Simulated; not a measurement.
Problem. Charge is removed step by step from the 4f down level of the actinium ion Ac3+, starting from [Xe] 4f(up 7, down 7) 5d10 6s2 6p6. Code: a radial shooting solver on a logarithmic mesh with Libxc functionals. Model: scalar-relativistic Kohn-Sham, PBE, spin-polarised, spherical densities, finite nucleus; Fermi nuclear charge, rms radius 5.6697 fm. At the starting occupation the eigenvalue is -322.86 eV. Estimate the energy to remove one whole electron from this level, the eigenvalue at the end, and how far E(n) bends from a straight line.

Solution. Delta-SCF 341.58 eV; final eigenvalue -360.87 eV; the deviation from the straight line is -4.748 eV at 0.5 electron removed, the largest on the grid computed. Slater's transition state (half an electron removed) gives 341.65 eV. Integrating minus the eigenvalue over the occupation (Janak's theorem) gives 341.72 eV. In this scalar-relativistic scheme the density is built from large components alone, so the theorem holds only approximately. The mean slope of the eigenvalue, de/dn, is 38.0 eV per electron.

Timing: 11 timed runs behind this needed 0.21 to 0.23 s of wall time each (median 0.22 s), on one thread (processor not recorded).
